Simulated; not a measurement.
```yaml
crystal:
  periodic: [false, false, false]
  atoms:
    - {symbol: Be, position_ang: [-0.005084, 0.009849, 0.069178]}
    - {symbol: C, position_ang: [-0.004901, -0.014016, 1.731801]}
    - {symbol: H, position_ang: [-0.845425, 0.562685, 2.157345]}
    - {symbol: H, position_ang: [0.921665, 0.414625, 2.153583]}
    - {symbol: H, position_ang: [-0.090114, -1.041306, 2.129103]}
    - {symbol: C, position_ang: [0.002335, 0.018033, -1.670593]}
    - {symbol: F, position_ang: [-1.096576, -0.563415, -2.198613]}
    - {symbol: F, position_ang: [1.061985, -0.648987, -2.179825]}
    - {symbol: F, position_ang: [0.056126, 1.262543, -2.191970]}
basis:
  gaussian: {orbitals: def2-mTZVP, fitting: {mean_field: def2-universal-jkfit}, final_grid: {core_spheres: 20, valence_spheres: 16, degree: 47}}
magnetization: {spin_polarized: true, initial_magnetization: 0}
hamiltonian: {xc: {name: CAM-B3LYP}, pseudopotentials: {relativity: none}}
scf: {lower_state_search: light}
output: {forces: true}
```

```sh
$ dft run in.yaml --threads 4 --pin off --events-out ev --progress --plain --max-ram 3916MiB
```

Output, abridged:

```
Functional definition: CAM-B3LYP
  name "CAM-B3LYP"
  cite "Yanai, Tew & Handy, Chem. Phys. Lett. 393, 51 (2004) doi:10.1016/j.cplett.2004.06.011"
  cite "Iikura, Tsuneda, Yanai & Hirao, J. Chem. Phys. 115, 3540 (2001) doi:10.1063/1.1383587"
  cite "Becke, Phys. Rev. A 38, 3098 (1988) doi:10.1103/PhysRevA.38.3098"
  cite "Lee, Yang & Parr, Phys. Rev. B 37, 785 (1988) doi:10.1103/PhysRevB.37.785"
  cite "Vosko, Wilk & Nusair, Can. J. Phys. 58, 1200 (1980) doi:10.1139/p80-159"
  parameter alpha = 0.19
  parameter beta = 0.46
  parameter omega = 0.33/bohr
  parameter ac = 0.81
  # Exact exchange under (alpha + beta erf(omega r))/r, Becke's under what is left of 1/r.
  exchange = (1 - alpha - beta)*b88_x + beta*b88_x_sr(omega) + alpha*exact_x + beta*exact_x_lr(omega)
  correlation = (1 - ac)*vwn5_c + ac*lyp_c
486 factors; integrals over basis functions are off by at most 1.6e0 eV
486 factors; integrals over basis functions are off by at most 2.2e-6 eV
mean field evaluation 1: about -10669.1736 eV, gradient 4.3e1 eV
mean field evaluation 2: about -10668.3455 eV, gradient 4.7e1 eV
mean field evaluation 4: about -10675.6954 eV, gradient 1.8e0 eV
mean field evaluation 8: about -10675.7066 eV, gradient 6.5e-2 eV
mean field -10675.70662037 eV, -392.3249820449 hartree, gradient 1.9e-5 eV, S^2 0.000000; 0 other end points of the search recorded, 0 dependent functions left out
the calculation of the forces begins
reference -10675.70674493 eV, -392.3249866223 hartree; 23, 23 occupied and 92, 92 virtual orbitals, 486 factors
Total energy: -10675.70674493 eV, -392.3249866223 hartree
Atom 0 at    -0.005084     0.009849     0.069178 Å, force    -0.001104    -0.001221     0.071919 eV/Å
Atom 1 at    -0.004901    -0.014016     1.731801 Å, force    -0.003228    -0.004902     0.400689 eV/Å
Atom 2 at    -0.845425     0.562685     2.157345 Å, force     0.285421    -0.195375    -0.135178 eV/Å
Atom 3 at     0.921665     0.414625     2.153583 Å, force    -0.313724    -0.144735    -0.133367 eV/Å
Atom 4 at    -0.090114    -1.041306     2.129103 Å, force     0.028933     0.348563    -0.122508 eV/Å
Atom 5 at     0.002335     0.018033    -1.670593 Å, force     0.007075    -0.007797     0.635637 eV/Å
Atom 6 at    -1.096576    -0.563415    -2.198613 Å, force    -0.376434    -0.199701    -0.242325 eV/Å
Atom 7 at     1.061985    -0.648987    -2.179825 Å, force     0.353920    -0.222456    -0.240792 eV/Å
Atom 8 at     0.056126     1.262543    -2.191970 Å, force     0.019141     0.427622    -0.234074 eV/Å
Dipole moment:    -0.005348     0.001840     0.570354 e Å
```

It took 2.8 s on 4 threads of Arm Neoverse V2 on a shared host.
